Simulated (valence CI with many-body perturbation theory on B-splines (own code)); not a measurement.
Level structure of Rf²³⁺

Method: relativistic CI+MBPT: three valence electrons over a frozen Dirac-Fock core [Xe] 4f14 5d10, a basis of 7 s, 7 p, 7 d, 7 f, 4 g, 2 h functions for each j, with the one-electron correlation potential Σ1, the two-electron term Σ2, the three-electron term Σ3, Breit, model QED; selected CI, second order for the rest, scaled by the run's own slope (own B-spline code, finite nucleus).

No measured levels were compared; by estimate terms of the open shell hold to a few per cent of their energy, and close levels can change places; configurations with another count of f electrons can be misplaced by thousands of cm⁻¹. Excitations out of the core, of the other parity, are not computed and may begin above about 131 eV (a cautious bound); beyond it only levels of the ground parity were kept, without lifetimes. The start configuration was taken from a lighter ion of the sequence.

Levels 46 to 90 of 198, with energies above the lowest level, (5f5/2 6s^2) J=5/2. "Leading %" is the weight of the configuration and term that name the level; weights of strongly mixed levels are sums over their largest components and can fall short. In the jj column 3d3/2^4 stands for four electrons in 3d with j = 3/2.

| No. | Configuration | Term | J | E (cm⁻¹) | Leading % | g | Leading jj | Second component |
| --- | --- | --- | --- | --- | --- | --- | --- | --- |
| 46 | 5f3 | 2L° | 15/2 | 226530 | 50 | 1.068 | 5f5/2 5f7/2^2 (64 %) | 50 % 5f3 4I° |
| 47 | 5f3 | 2H° | 11/2 | 228710 | 72 | 1.071 | 5f5/2 5f7/2^2 (83 %) | 14 % 5f3 2I° |
| 48 | 5f3 | 2D° | 3/2 | 230110 | 33 | 1.244 | 5f5/2 5f7/2^2 (92 %) | 32 % 5f3 4S° |
| 49 | 6s2 6p | 2P° | 1/2 | 232550 | 99 | 0.663 | 6s^2 6p1/2 (99 %) |  |
| 50 | 5f3 | 2D° | 5/2 | 236820 | 72 | 1.183 | 5f5/2 5f7/2^2 (95 %) | 17 % 5f3 4F° |
| 51 | 5f3 | 2H° | 9/2 | 239860 | 54 | 1.048 | 5f5/2 5f7/2^2 (80 %) | 22 % 5f3 4G° |
| 52 | 5f3 | 4D° | 7/2 | 240870 | 79 | 1.349 | 5f5/2 5f7/2^2 (52 %) | 12 % 5f3 2F° |
| 53 | 5f3 | 2P° | 1/2 | 242150 | 57 | 0.381 | 5f5/2 5f7/2^2 (97 %) | 42 % 5f3 4D° |
| 54 | 5f3 | 4G° | 11/2 | 242160 | 46 | 1.117 | 5f5/2 5f7/2^2 (92 %) | 32 % 5f3 2I° |
| 55 | 5f3 | 2I° | 13/2 | 246180 | 88 | 1.059 | 5f5/2 5f7/2^2 (98 %) | 11 % 5f3 2K° |
| 56 | 5f3 | 2D° | 3/2 | 248610 | 47 | 1.011 | 5f5/2 5f7/2^2 (93 %) | 35 % 5f3 4D° |
| 57 | 5f3 | 2L° | 17/2 | 249570 | 100 | 1.057 | 5f5/2 5f7/2^2 (100 %) |  |
| 58 | 5f3 | 2F° | 5/2 | 254210 | 51 | 1.006 | 5f5/2 5f7/2^2 (96 %) | 31 % 5f3 4D° |
| 59 | 5f3 | 2K° | 15/2 | 261150 | 56 | 1.065 | 5f7/2^3 (81 %) | 22 % 5f3 2L° |
| 60 | 5f3 | 2G° | 9/2 | 261930 | 66 | 1.127 | 5f7/2^3 (64 %) | 16 % 5f3 4F° |
| 61 | 5f3 | 2G° | 7/2 | 268580 | 50 | 1.027 | 5f5/2 5f7/2^2 (47 %) | 41 % 5f3 2F° |
| 62 | 5f3 | 2F° | 7/2 | 272880 | 60 | 1.084 | 5f5/2 5f7/2^2 (83 %) | 29 % 5f3 2G° |
| 63 | 5f3 | 2G° | 9/2 | 275400 | 69 | 1.075 | 5f5/2 5f7/2^2 (61 %) | 24 % 5f3 2H° |
| 64 | 5f3 | 2D° | 3/2 | 276550 | 47 | 1.081 | 5f7/2^3 (95 %) | 35 % 5f3 2P° |
| 65 | 5f3 | 2H° | 11/2 | 277160 | 55 | 1.104 | 5f7/2^3 (89 %) | 26 % 5f3 4G° |
| 66 | 5f 6s 6p | 4G | 5/2 | 279510 | 64 | 0.722 | 5f5/2 6s 6p1/2 (100 %) | 15 % 5f 6s 6p 2F |
| 67 | 5f3 | 2D° | 5/2 | 285410 | 58 | 1.119 | 5f7/2^3 (68 %) | 24 % 5f3 2F° |
| 68 | 5f 6s 6p | 4G | 7/2 | 299510 | 44 | 1.011 | 5f5/2 6s 6p1/2 (95 %) | 27 % 5f 6s 6p 2G |
| 69 | 5f 6s 6p | 4F | 3/2 | 305230 | 52 | 0.635 | 5f5/2 6s 6p1/2 (98 %) | 36 % 5f 6s 6p 2D |
| 70 | 5f 6s 6p | 2D | 5/2 | 306880 | 26 | 1.059 | 5f5/2 6s 6p1/2 (96 %) | 22 % 5f 6s 6p 4D |
| 71 | 5f3 | 2F° | 5/2 | 320380 | 93 | 0.879 | 5f5/2 5f7/2^2 (70 %) |  |
| 72 | 5f 6s 6p | 4D | 7/2 | 322700 | 40 | 1.237 | 5f7/2 6s 6p1/2 (98 %) | 26 % 5f 6s 6p 4F |
| 73 | 5f3 | 2F° | 7/2 | 322850 | 73 | 1.113 | 5f7/2^3 (76 %) | 17 % 5f3 2G° |
| 74 | 5f 6s 6p | 2G | 9/2 | 342540 | 36 | 1.195 | 5f7/2 6s 6p1/2 (99 %) | 34 % 5f 6s 6p 4G |
| 75 | 5f 6s 6p | 2D | 5/2 | 347140 | 40 | 1.048 | 5f7/2 6s 6p1/2 (96 %) | 36 % 5f 6s 6p 2F |
| 76 | 5f 6s 6p | 2G | 7/2 | 348840 | 48 | 1.049 | 5f7/2 6s 6p1/2 (98 %) | 26 % 5f 6s 6p 2F |
| 77 | 5f2 6p | 4I° | 9/2 | 366360 | 56 | 0.822 | 5f5/2^2 6p1/2 (99 %) | 33 % 5f2 6p 2H° |
| 78 | 5f2 6p | 2G° | 7/2 | 382660 | 40 | 0.846 | 5f5/2^2 6p1/2 (98 %) | 36 % 5f2 6p 4H° |
| 79 | 5f2 6p | 4G° | 5/2 | 382690 | 53 | 0.743 | 5f5/2^2 6p1/2 (96 %) | 36 % 5f2 6p 2F° |
| 80 | 5f2 6p | 2D° | 3/2 | 392100 | 44 | 0.771 | 5f5/2^2 6p1/2 (92 %) | 34 % 5f2 6p 4F° |
| 81 | 5f2 6p | 4I° | 11/2 | 409980 | 52 | 0.999 | 5f5/2 5f7/2 6p1/2 (99 %) | 18 % 5f2 6p 2I° |
| 82 | 5f2 6p | 4H° | 9/2 | 410470 | 28 | 1.036 | 5f5/2 5f7/2 6p1/2 (100 %) | 21 % 5f2 6p 4G° |
| 83 | 5f2 6p | 4G° | 7/2 | 413880 | 36 | 1.039 | 5f5/2 5f7/2 6p1/2 (99 %) | 18 % 5f2 6p 4F° |
| 84 | 5f2 6p | 4F° | 5/2 | 417580 | 36 | 1.117 | 5f5/2 5f7/2 6p1/2 (99 %) | 24 % 5f2 6p 4D° |
| 85 | 5f2 6p | 4D° | 1/2 | 421810 | 44 | 0.704 | 5f5/2^2 6p1/2 (92 %) | 34 % 5f2 6p 2P° |
| 86 | 5f2 6p | 2H° | 9/2 | 423050 | 30 | 1.048 | 5f5/2 5f7/2 6p1/2 (99 %) | 13 % 5f2 6p 4G° |
| 87 | 5f2 6p | 2F° | 7/2 | 427090 | 36 | 1.101 | 5f5/2 5f7/2 6p1/2 (99 %) | 21 % 5f2 6p 4G° |
| 88 | 5f2 6p | 2I° | 13/2 | 433060 | 37 | 1.054 | 5f5/2 5f7/2 6p1/2 (84 %) | 34 % 5f2 6p 2K° |
| 89 | 5f2 6p | 2D° | 3/2 | 433790 | 28 | 1.209 | 5f5/2 5f7/2 6p1/2 (92 %) | 25 % 5f2 6p 4D° |
| 90 | 5f2 6p | 4G° | 11/2 | 437200 | 40 | 1.144 | 5f5/2 5f7/2 6p1/2 (69 %) | 35 % 5f2 6p 2H° |

Where two levels of one J and parity lie close, their mixing, g and order are uncertain.

The run behind this took 4.4 min of wall time on one thread of Intel Xeon at 2.3 GHz. The host was shared with other jobs.
